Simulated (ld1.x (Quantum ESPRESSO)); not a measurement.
## Pseudopotential generation for Cd: TM, PW91, scalar-relativistic.

* Element: Cd (Z = 48)
* Generator: ld1.x (Quantum ESPRESSO) 7.5
* Type: norm-conserving Troullier–Martins (Kleinman–Bylander form)
* Functional: PW91
* Relativity: scalar-relativistic
* Frozen core: [Ar] 3d10
* Valence charge: 20
* Reference configuration: 4s2 4p6 4d10 5s2 5p0
* Partial waves: 4s (bound): rc 1.55 bohr; 4p (bound): rc 0.90 bohr; 4d (bound): rc 1.00 bohr
* Local potential: all-electron potential smoothed inside 1.50 bohr (lloc = -1)
* Core correction: none

Occupied shells without a wave of their own: 5s. They enter only through the test configuration that unscreens the potential.

Estimate the cutoffs (Ry, on a coarse ladder) from which the occupation-weighted sum of valence levels, in a spherical-Bessel basis at the reference potential, stays within 10 and 1 mRy of its value at 400 Ry.

160 Ry and 230 Ry.

Does the potential have ghost states?

No extra level below or beside the all-electron valence levels (s, p, d, f tested).

Which valence shell sets the plane-wave cutoff?

4p: its level needs 180 Ry to come within 1 mRy, against 110 Ry for 4d.

Tests: 4s2 4p6 4d10 5s1 5p0; 4s2 4p6 4d10 5s0 5p0; 4s2 4p6 4d9 5s0 5p0; 4s2 4p6 4d10 5s1.5 5p0; 4s2 4p6 4d8 5s0 5p0; 4s2 4p5 4d10 5s2 5p0; 4s1 4p6 4d10 5s2 5p0. Which has the largest error in its energy relative to the reference configuration, and how large is it?

4s2 4p6 4d8 5s0 5p0, with +1443 meV (all-electron minus pseudo) on +118.80 eV.

Cost: the run behind this took 4.6 s of wall time on one thread (processor not recorded).
